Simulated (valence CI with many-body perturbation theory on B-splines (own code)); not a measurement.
## Es LXXXV: input, log and results

Calculated by valence CI with perturbative core correlation (CI+MBPT): five valence electrons over a frozen Dirac-Fock core [Ne], a basis of 11 s, 11 p, 10 d, 8 f, 5 g, 2 h functions for each j, with the one-electron correlation potential Σ1 (screened to all orders), the two-electron term Σ2, the three-electron term Σ3, Breit, model QED; selected single and double excitations, second order for the rest, scaled by the run's own slope (own B-spline code, finite nucleus).

Command, and the settings that its task file holds:

```sh
python run_cv.py task.json out
```

```
atom Es  Z=99  mass_number=252  rms_radius_fm=5.8505
core [Ne]
valence 3s2 3p3
avg = 1
basis = M
breit = 1
cap = 32000
capref = 2000
cscale = 1
de = 0.0
dress = 0
eps = 2e-08
extrap = 1
h = 0.27
hh = 1
l2 = 3
lcore = 6
maxit = 60
n2 = 5
natural = 1
nlev = 150
nno = [5, 5, 5, 4, 2, 1]
nroot = 36
nsp = [6, 6, 5, 4, 3, 1]
pt2 = 1
qed = 1
rpa = 1
s1 = 1
s2 = 1
s3 = 1
screen = 1
tol = 2e-05
whole = 1
```

Question: Roughly how long does this run take on one core of Arm Neoverse V1, and how much memory?

Answer: 2.5 min on 1 thread of Arm Neoverse V1, with other jobs on the host, peak memory 1.1 GiB.

Log. The first blocks belong to the next ion, which gives the ionisation energy. Fields: 2J, parity (1 odd), roots, reference size, generating configurations, candidates as configurations/state functions, variational space P, stored matrix elements, Davidson steps; e2 is the range of second-order energies in hartree. The first line gives the box (bohr), its intervals, the orbitals and the steps of their self-consistent field. Window is the range of levels sought, series limit the energy at which the first omitted orbital would enter, core excitation an estimate of the first excitation out of the core, left out the lowest levels not solved, and shifts from estimates the range by which levels moved from their first estimate, all in cm⁻¹.

```
rmax 2.2 intervals 55 orbitals 83 references ['3s2 3p3', '3s2 3p2 3d', '3s 3p4', '3s2 3p 3d2', '3s 3p3 3d'] scf 3 t 0.9
2J=0 par=0 roots 2 ref 24 generators 6 cand 14044/21833 P 2323/3200 nnz 1.4e+06 it 5
2J=0 par=0 roots 2 ref 24 generators 8 cand 14553/24879 P 4068/5996 nnz 3.4e+06 it 5
   second order: generators 8 cand 12808/22083 e2 -0.00004 -0.00001
reference levels 1363, estimated 494, window 32454687 1/cm; series limit 81402017, core excitation 119242747
2J=3 par=1 roots 29 ref 158 generators 18 cand 47444/458984 P 1447/6400 nnz 4.7e+06 it 7
2J=3 par=1 roots 29 ref 158 generators 30 cand 50094/497665 P 5632/31997 nnz 6.3e+07 it 8
   second order: generators 35 cand 70282/949465 e2 -0.01723 -0.00536
2J=3 par=0 roots 25 ref 146 generators 19 cand 49033/488856 P 1441/6400 nnz 4.6e+06 it 7
2J=3 par=0 roots 25 ref 146 generators 32 cand 50160/497572 P 5867/31989 nnz 6e+07 it 9
   second order: generators 39 cand 65564/824067 e2 -0.02265 -0.00466
2J=5 par=0 roots 21 ref 157 generators 17 cand 48607/583648 P 1369/6587 nnz 5.1e+06 it 5
2J=5 par=0 roots 21 ref 157 generators 26 cand 51205/624043 P 5470/32000 nnz 6.3e+07 it 9
   second order: generators 33 cand 53266/690826 e2 -0.02187 -0.00674
2J=5 par=1 roots 26 ref 166 generators 15 cand 46969/569936 P 1253/6397 nnz 5.2e+06 it 6
2J=5 par=1 roots 26 ref 166 generators 24 cand 51188/624065 P 4852/31986 nnz 6.8e+07 it 9
   second order: generators 33 cand 65897/974124 e2 -0.01979 -0.00839
2J=1 par=1 roots 18 ref 96 generators 17 cand 45813/272304 P 2090/6400 nnz 3.8e+06 it 7
2J=1 par=1 roots 18 ref 96 generators 27 cand 46205/274473 P 7933/31998 nnz 5.4e+07 it 6
   second order: generators 34 cand 64090/508648 e2 -0.00767 -0.00311
2J=1 par=0 roots 16 ref 92 generators 16 cand 43074/253944 P 2126/6399 nnz 3.6e+06 it 9
2J=1 par=0 roots 16 ref 92 generators 29 cand 44708/268725 P 8340/31993 nnz 5.2e+07 it 9
   second order: generators 33 cand 50071/331661 e2 -0.01180 -0.00278
2J=7 par=0 roots 14 ref 123 generators 12 cand 44957/584336 P 1409/6400 nnz 4.8e+06 it 5
2J=7 par=0 roots 14 ref 123 generators 20 cand 45780/622788 P 5290/32000 nnz 6.4e+07 it 8
   second order: generators 28 cand 50942/701132 e2 -0.01776 -0.00774
2J=7 par=1 roots 19 ref 139 generators 13 cand 46536/599283 P 1317/6394 nnz 5.2e+06 it 7
2J=7 par=1 roots 19 ref 139 generators 22 cand 48856/641174 P 4996/31979 nnz 6.8e+07 it 9
   second order: generators 31 cand 69495/1110425 e2 -0.01414 -0.00749
2J=9 par=0 roots 7 ref 82 generators 9 cand 41157/506129 P 1692/6399 nnz 4.3e+06 it 5
...
2J=11 par=1 roots 3 ref 45 generators 10 cand 37752/440762 P 5058/31988 nnz 9e+07 it 5
   second order: generators 16 cand 48326/691432 e2 -0.00356 -0.00228
2J=11 par=0 roots 1 ref 37 generators 2 cand 19761/302242 P 1179/6382 nnz 4.9e+06 it 4
2J=11 par=0 roots 1 ref 37 generators 3 cand 23463/339338 P 3411/31995 nnz 9.4e+07 it 5
   second order: generators 5 cand 29346/393723 e2 -0.00235 -0.00235
2J=13 par=0 roots 1 ref 15 generators 2 cand 17445/218113 P 2040/6389 nnz 4.5e+06 it 4
2J=13 par=0 roots 1 ref 15 generators 3 cand 20025/242822 P 4860/31990 nnz 9.4e+07 it 5
   second order: generators 4 cand 20935/246130 e2 -0.00127 -0.00127
left out: unestimated 47033993, estimated 34290340, shifts from estimates -115 to 210
operators 0.9
```

The Davidson iterations converged.

No measured spectrum was set against this ion. As an estimate, large intervals hold to a few tenths of a per cent, small ones and those within an open d or f shell to about a per cent. Among the levels kept, up to 3500 cm⁻¹ of a level comes from second order outside the variational space, and about a tenth of that is noise between levels of different J, which matters for small intervals.

- Valence energy: -2538.372 hartree
- Ionisation energy: 12109 eV (NIST: 12110 ± 200 eV (theoretical))
- Reference configurations for the orbitals: 3s2 3p3, 3s2 3p2 3d, 3s 3p4, 3s2 3p 3d2, 3s 3p3 3d
- Radial orbitals: 83
- Box radius: 2.217 bohr
- Largest variational space: 32000
- Lowest levels: (3s^2 3p1/2^2 3p3/2) J=3/2 0.0, (3s^2 3p1/2^2 3d3/2) J=3/2 335.7, (3s^2 3p1/2^2 3d5/2) J=5/2 666.8, (3s^2 3p1/2 3p3/2^2) J=3/2 1493.7, (3s^2 3p1/2 3p3/2^2) J=5/2 1508.9, (3s^2 3p1/2 3p3/2^2) J=1/2 1532.1, (3s 3p1/2^2 3p3/2^2) J=5/2 1779.6, (3s^2 3p1/2 3p3/2 3d3/2) J=3/2 [a] 1810.4, (3s 3p1/2^2 3p3/2^2) J=1/2 1821.5, (3s^2 3p1/2 3p3/2 3d3/2) J=5/2 [a] 1823.1, (3s^2 3p1/2 3p3/2 3d3/2) J=1/2 [a] 1830.4, (3s^2 3p1/2 3p3/2 3d3/2) J=3/2 [b] 1833.0, (3s^2 3p1/2 3p3/2 3d3/2) J=7/2 1839.5, (3s^2 3p1/2 3p3/2 3d3/2) J=5/2 [b] 1887.7 eV

Levels are named by their leading jj configuration (3d3/2^4 stands for four electrons in 3d with j = 3/2), which in mixed levels can hold well under half, so a name can repeat and another be missing. Letters in brackets count levels of one name in rising energy.
